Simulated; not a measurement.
The technetium ion Tc4+, 39 electrons, occupied as [Ar] 3d10 4s2 4p5.75 4d3 5p0.25 (fractional occupations, a model configuration). Calculated with a radial shooting solver on a logarithmic mesh with Libxc functionals: scalar-relativistic Kohn-Sham, HCTH/407, spin-polarised, spherical densities, finite nucleus; open shells are filled with parallel spins first (spin-orbit coupling, left out, can overturn this in heavy ions); Fermi nuclear charge, rms radius 4.4112 fm.

Radial electron density D(r) = 4 pi r^2 rho(r):

| r (bohr) | D(r) (e/bohr) | spin D(r) |
|---|---|---|
| 0.002352 | 4.072 | -0.000135 |
| 0.002716 | 5.187 | -0.000170 |
| 0.003137 | 6.576 | -0.000214 |
| 0.003622 | 8.290 | -0.000267 |
| 0.00415 | 10.26 | -0.000327 |
| 0.004793 | 12.76 | -0.000398 |
| 0.005535 | 15.73 | -0.000479 |
| 0.006342 | 19.01 | -0.000559 |
| 0.007324 | 22.96 | -0.000641 |
| 0.008458 | 27.39 | -0.000707 |
| 0.00969 | 31.92 | -0.000737 |
| 0.01119 | 36.91 | -0.000703 |
| 0.01292 | 41.88 | -0.000553 |
| 0.01493 | 46.50 | -0.000218 |
| 0.0171 | 50.19 | 0.000353 |
| 0.01975 | 53.01 | 0.00135 |
| 0.02281 | 54.41 | 0.00289 |
| 0.02613 | 54.30 | 0.00502 |
| 0.03018 | 52.78 | 0.00819 |
| 0.03485 | 50.34 | 0.0125 |
| 0.03993 | 47.96 | 0.0178 |
| 0.04611 | 46.43 | 0.0248 |
| 0.05326 | 46.92 | 0.0336 |
| 0.06151 | 50.01 | 0.0444 |
| 0.07047 | 55.01 | 0.0575 |
| 0.08138 | 61.21 | 0.0762 |
| 0.09398 | 66.21 | 0.103 |
| 0.1077 | 67.82 | 0.142 |
| 0.1244 | 65.02 | 0.203 |
| 0.1436 | 58.24 | 0.290 |
| 0.1645 | 50.54 | 0.398 |
| 0.19 | 44.44 | 0.527 |
| 0.2195 | 43.02 | 0.644 |
| 0.2534 | 46.17 | 0.704 |
| 0.2904 | 50.51 | 0.668 |
| 0.3353 | 52.34 | 0.513 |
| 0.3873 | 48.43 | 0.274 |
| 0.4437 | 39.73 | 0.0588 |
| 0.5124 | 28.39 | -0.0198 |
| 0.5918 | 18.89 | 0.180 |
| 0.678 | 13.81 | 0.665 |
| 0.783 | 12.24 | 1.41 |
| 0.9043 | 12.40 | 2.18 |
| 1.044 | 12.04 | 2.73 |
| 1.196 | 10.36 | 2.86 |
| 1.382 | 7.594 | 2.58 |
| 1.596 | 4.764 | 2.01 |
| 1.828 | 2.702 | 1.40 |
| 2.111 | 1.342 | 0.836 |
| 2.438 | 0.6235 | 0.460 |
| 2.794 | 0.2942 | 0.255 |
| 3.226 | 0.1356 | 0.130 |
| 3.726 | 0.06158 | 0.0612 |
| 4.303 | 0.02501 | 0.0250 |
| 4.93 | 0.008816 | 0.00881 |
| 5.694 | 0.002160 | 0.00216 |
| 6.576 | 0.0003578 | 0.000358 |

D(r) has 4 maxima, at r = 0.0241, 0.106, 0.330, 0.934 bohr, and minima at 0.0480, 0.213, 0.802 bohr, inside which lie 2.02, 11.11, 29.30 electrons.

The calculation behind this took 0.44 s of wall time on one thread of Arm Neoverse N1. The host was shared with other jobs.
